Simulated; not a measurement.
Spin states of [HfCl3]+ ([Cl][Hf+]([Cl])[Cl]). Each multiplicity (1, 3) was relaxed separately from this start (or a copy with other small noise):

```xyz
4

Hf     0.1780     0.5932     0.3864
Cl     1.8763    -0.4736    -0.5772
Cl    -0.8121    -0.9761     1.5363
Cl    -1.2423     0.8565    -1.3455
```

Charge 1. Energies are electronic, without zero-point terms. Only these multiplicities were tried. The multiplicity alone is fixed; the spatial state is the one that the search reached.

Task: What spin state does PBE0/def2-TZVP with def2 ECPs (unrestricted) prefer here?

Result: Singlet < triplet. The singlet lies lowest; the triplet follows 86.7 kcal/mol above it.

```
state    ΔE (kcal/mol)  <S²>  point group                                        bonding  Hessian
-------  -------------  ----  -----------  ---------------------------------------------  -------
singlet            0.0  0.00          C3v  same bonds, pyramidal, angles summing to 328°  minimum
triplet           86.7  2.01          D3h                    same bonds, trigonal planar  minimum
```

- singlet: distances Hf1–Cl2 2.256 Å, Hf1–Cl3 2.256 Å, Hf1–Cl4 2.256 Å; angles at Hf1 109, 109, 109°.
- triplet: distances Hf1–Cl2 2.351 Å, Hf1–Cl3 2.351 Å, Hf1–Cl4 2.351 Å; angles at Hf1 120, 120, 120°.

Spin–orbit coupling is left out, which matters for heavy atoms.
